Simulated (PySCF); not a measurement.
C₅H₃F. Atoms are numbered in the order given.

```xyz
9

C      0.1369    -0.9438    -2.2270
C     -0.0914    -0.3199    -1.2166
C     -0.3991     0.4426     0.0000
F      0.2920     1.6465     0.0000
C     -0.0914    -0.3199     1.2166
C      0.1369    -0.9438     2.2270
H      0.3484    -1.5004    -3.1210
H     -1.4774     0.6917     0.0000
H      0.3484    -1.5004     3.1210
```
Charge 0, spin multiplicity 1.

The structure is a stationary point at B3LYP-D3(BJ)/def2-SVP.

Calculation: PBE/def2-TZVP (PySCF).

Atomic charges (e):

```
atom    IAO  meta-Löwdin
----  -----  -----------
C1      ___        -0.17
C2    -0.03        -0.04
C3      ___         0.18
F4    -0.30        -0.29
C5    -0.03        -0.04
C6      ___        -0.17
H7     0.21         0.18
H8      ___         0.16
H9     0.21         0.18
```

Problem. Some entries are withheld; supply them. (An estimate is asked for; the answer gives what the named calculation found.)

Solution. 
- C1, IAO: -0.20
- C3, IAO: 0.15
- C6, IAO: -0.20
- H8, IAO: 0.19

Problem. Give the Mayer and Wiberg (Löwdin basis) orders of the bonds. (An estimate is asked for; the answer gives what the named calculation found.)

Solution. 
```
bond   Mayer  Wiberg
-----  -----  ------
C1–C2   2.68    2.94
C2–C3   1.16    1.22
C3–F4   1.19    1.62
C3–C5   1.16    1.22
C5–C6   2.68    2.94
C1–H7   0.99    0.91
C3–H8   0.97    0.78
C6–H9   0.99    0.91
```
